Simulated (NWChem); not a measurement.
```
                      SMILES    formula       geometry optimised at
-  -------------------------  ---------  --------------------------
A                     CB(O)I     CH4BIO         PBE-D3(BJ)/def2-SVP
B        [NH]=[Ti]([NH2])[F]    TiN2H3F               PBE0/def2-SVP
C               [Cl][Be][O]C   CH3BeClO  B3LYP/6-31G* (spherical d)
D  [NH2][Sn]([NH2])([F])[Cl]  SnN2H4ClF               PBE0/def2-SVP
```

Question: Rank by dipole moment, lowest first, as NWChem gives it at PBE/def2-SVP; def2 core potentials past Kr. Flexible species stand in one conformer each, which need not be the lowest.

Answer: A (1.00 D), B (1.67 D), D (2.11 D), C (2.62 D)
